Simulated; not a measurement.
A set of 12 reactions (group exchange), with CCSD(T)/CBS values in kJ/mol:

```
                                                                                reaction     ΔE
                   `[SiH3][SiH2][SeH]` + `NC(N)(F)F` → `[SiH3][SeH]` + `NC(F)(F)N[SiH3]`  -39.6
                         `[SiH3][SiH2][SnH3]` + `N=CO` → `N=C(O)[SiH3]` + `[SiH3][SnH3]`   22.3
                                   `BC(B)[SiH3]` + `[ZnH2]` → `B[CH]([SiH3])[ZnH]` + BH₃    2.3
                                          `B[AsH]C[SiH3]` + BH₃ → `BB` + `[SiH3]C[AsH2]`   26.8
    `[AlH2][O][SiH2]S` + `C[SiH2][AlH][AlH2]` → `C[SiH2][Al]([AlH2])[AlH2]` + `O[SiH2]S`  145.1
                         `CN([SiH3])[SiH](O)O` + `OBCF` → `OB([SiH3])CF` + `CN[SiH](O)O`   68.2
                               `BN(CC)[SiH2]Cl` + `F[SiH3]` → `F[SiH2][SiH2]Cl` + `BNCC`   61.3
                                               `CC(Cl)Br` + `CBCC` → `CBC(C)C` + `ClCBr`   22.4
                                  `CCC(=O)S` + `[OH][AlH2]` → `O=[C](S)[AlH][OH]` + `CC`   -6.1
                            `[NH2][Zn][NH2]` + `[AlH2][Cl]` → `[NH2][Zn][AlH][Cl]` + NH₃  -25.6
                             `C=C[SiH2]N[SiH3]` + `C=CSC` → `C=CCSC=C` + `[SiH3]N[SiH3]`   30.8
`[SeH][SiH2]Br` + `[SeH][SiH]([SeH])[SeH]` → `[SeH][Si]([SeH])([SeH])[SeH]` + `[SiH3]Br`   -2.1
```

Program: an electronic-structure code. Geometries: PBE0-D4/def2-TZVP. ΔE: electronic, gas phase. CBS: MP2 limit from def2 TZ/QZ plus the TZ coupled-cluster correction, frozen cores. This one scheme is used for every species. Functionals use def2-TZVPP. B3LYP here is the variant with VWN-RPA as its local correlation; programs differ in this. def2 core potentials past Kr. For As, Br, Se, Sn outer-core shells are correlated without core-valence functions, which leaves a few kJ/mol of doubt a bond. Scalar relativity is left out up to krypton. One conformer a species, not always the lowest.

Task: Give the mean, mean absolute and largest difference (level minus CCSD(T)/CBS, kJ/mol) for: r2SCAN-D4, B3LYP-D4, r2SCAN, PBE0, B3LYP, HF/def2-TZVPP, SCS-MP2/def2-TZVPP, CCSD/def2-TZVPP, CCSD(T)/def2-TZVPP, MP2/def2-QZVPP, SCS-MP2/def2-QZVPP, HF/CBS(def2), MP2/CBS(def2), CCSD/CBS(def2). (Estimate.)

Result: The calculation gave: 
```tsv
level	mean	mean absolute	largest
r2SCAN-D4	-1.3	5.8	-12.6
B3LYP-D4	-1.9	3.9	-11.5
r2SCAN	-1.5	6.4	-13.7
PBE0	-3.7	10.8	-23.5
B3LYP	-3.1	6.5	-17.6
HF/def2-TZVPP	1.4	8.0	21.9
SCS-MP2/def2-TZVPP	1.9	6.4	12.7
CCSD/def2-TZVPP	0.4	1.7	4.9
CCSD(T)/def2-TZVPP	0.1	1.0	2.9
MP2/def2-QZVPP	2.8	6.5	11.7
SCS-MP2/def2-QZVPP	1.9	6.1	14.2
HF/CBS(def2)	1.8	8.6	25.0
MP2/CBS(def2)	2.6	6.0	10.4
CCSD/CBS(def2)	0.2	1.4	4.0
```

The largest T1 diagnostic in the set is 0.017, for `O=[C](S)[AlH][OH]` (customary mark 0.02).

CCSD(T)/CBS is a level of theory with its own doubt, and the functionals carry their triple-zeta basis error, so these figures describe this set and don't rank the functionals.

Wall times of runs on species here (3 to 16 atoms): PBE0-D4/def2-TZVPP single point (47 runs), 0.45 to 16 s each on 2 to 4 threads, plus one NVIDIA H100 GPU for 4 of the runs; B3LYP-D4/def2-TZVPP single point (47 runs), 0.55 to 17 s each on 2 to 4 threads, plus one NVIDIA H100 GPU for 4 of the runs; CCSD(T)/def2-QZVPP single point (10 runs), 4.3 s to 9.2 min each on 2 to 4 threads, plus one NVIDIA H100 GPU for 2 of the runs; MP2/def2-QZVPP single point (33 runs), 3.2 to 61 s each on 2 to 4 threads, plus one NVIDIA H100 GPU for 6 of the runs; CCSD(T)/def2-TZVPP single point (43 runs), 0.85 s to 22 min each on 2 to 4 threads, plus one NVIDIA H100 GPU for 8 of the runs; PBE0-D4/def2-TZVP vibrational analysis (36 runs), 2.9 s to 6.2 min each on 2 to 4 threads, plus one NVIDIA H100 GPU for 2 of the runs. They ran on various AMD EPYC, Arm Neoverse and Intel Xeon processors (where recorded). Some hosts and some GPUs were shared, and the program was a development build.
